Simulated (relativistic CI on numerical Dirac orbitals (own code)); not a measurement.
Slater and spin-orbit integrals, Ts58+

Computed by Dirac-Coulomb-Breit CI, separate exchange-only KLI orbitals for each configuration, model QED (radiative potential, 1s self-energy scaled to tabulated hydrogen-like ionisation energies up to Z = 110 and extrapolated), unscaled Slater integrals (own radial code, finite nucleus).

Slater integrals F^k, G^k are unscaled and averaged over j, outside the closed core [Ar] 3d10; ζ comes from projecting the Hamiltonian with its Breit term on Σ l·s of the shell.

- 4s2 4p6 4d10 4f13: ζ(4f) = 111910 cm⁻¹; <r>(4f) = 0.2239, <r^2>(4f) = 0.05703 (bohr units).
- 4s2 4p6 4d9 4f14: ζ(4d) = 522890 cm⁻¹; <r>(4d) = 0.2405, <r^2>(4d) = 0.06639 (bohr units).
- 4s2 4p6 4d10 4f12 5s: F^2(4f,4f) = 475980, F^4(4f,4f) = 311880, F^6(4f,4f) = 228620, ζ(4f) = 113130, G^3(4f,5s) = 73461 cm⁻¹; <r>(4f) = 0.223, <r^2>(4f) = 0.05657, <r>(5s) = 0.3782, <r^2>(5s) = 0.1602 (bohr units).

Averages of the first 10 configurations, taken without configuration mixing, which lowers the lowest level and can move excited configurations by several eV; other configurations of the list can lie among them:

```csv
Configuration,Parity,States,Average energy above the lowest level (eV)
4s2 4p6 4d10 4f13,odd,14,21.0
4s2 4p6 4d9 4f14,even,10,638.5
4s2 4p6 4d10 4f12 5s,even,182,517.0
4s2 4p6 4d10 4f11 5s2,odd,364,1031.1
4s2 4p5 4d10 4f14,odd,6,1488.6
4s2 4p6 4d10 4f12 5p,odd,546,903.8
4s2 4p6 4d10 4f11 5s 5p,even,4368,1413.2
4s2 4p6 4d9 4f13 5s,odd,280,1129.9
4s2 4p6 4d9 4f12 5s2,even,910,1639.1
4s2 4p6 4d10 4f12 5d,even,910,1260.9
```

Time and hardware: the run behind this took 1.9 s on one thread (processor not recorded).
